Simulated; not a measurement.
# Reading a saddle point

A first-order saddle point of SiN$_{2}$H$_{9}$F, closed shell, PBE0-D4/def2-TZVP, with one imaginary mode of 690i cm⁻¹:

Si1  (-0.427, -0.569, 0.543)
H2  (0.848, 0.748, 0.989)
H3  (-1.473, -1.586, 0.153)
H4  (0.392, -1.334, 1.516)
N5  (-1.469, 0.749, 0.780)
H6  (1.214, 0.141, -1.153)
N7  (0.457, -0.642, -1.113)
H8  (1.396, 1.045, 0.275)
F9  (2.022, 1.236, -0.754)
H10  (-1.162, 1.650, 1.101)
H11  (-2.468, 0.624, 0.771)
H12  (-0.218, -0.510, -1.861)
H13  (0.888, -1.553, -1.248)
(Å)

Basis: def2-TZVPP and def2-QZVPP; cores frozen in the correlated methods. Extrapolation: Hartree–Fock as exp(−7.88 √X), correlation as X^−2.97.

Problem. Which contacts change along the imaginary mode, and what lies on either side? (A judgement: the text doesn't fix the answer.)

Solution. Computed: The step is SiNH₅ ([NH2][SiH3]) + NH₃ + HF → SiN₂H₆ ([NH2][SiH2][NH2]) + HF + H₂, with the molecules in contact on both sides. Shortening one way: Si1–N7, H2–H8, H6–F9; lengthening the same way: Si1–H2, H6–N7, H8–F9.
```tsv
pair	one side (Å)	saddle (Å)	other side (Å)
Si1–N7	4.13	1.88	1.75
H2–H8	3.32	0.95	0.75
H6–F9	3.14	1.42	0.97
Si1–H2	1.48	1.89	4.08
H6–N7	1.01	1.09	1.65
H8–F9	0.97	1.22	2.49
```

Problem. Which side is lower, and how far does the saddle lie above each? (Judge from chemistry; the value comes from the calculation.)

Solution. By the calculation: The side with Si1–N7, H2–H8, H6–F9 short is lower by 7.97 kcal/mol; the saddle lies 35.49 kcal/mol above it and 27.52 kcal/mol above the other (CCSD(T) at an estimated basis limit (MP2 extrapolated from triple and quadruple zeta, plus CCSD(T) − MP2 in triple zeta); electronic energies).

No T1 diagnostic of these runs exceeds 0.012.

Labels in which every atom is bracketed show which atoms are joined, not bond orders.

For scale, one of the runs: CCSD(T)/def2-TZVPP, 261 basis functions, launched by `dft run in.yaml --threads 8 --pin off --events-out ev --progress --plain --max-ram 19148MiB`. Hardware: 8 CPU threads of an Arm Neoverse V1, shared host. Wall time 94 s; peak host memory 6.4 GiB.
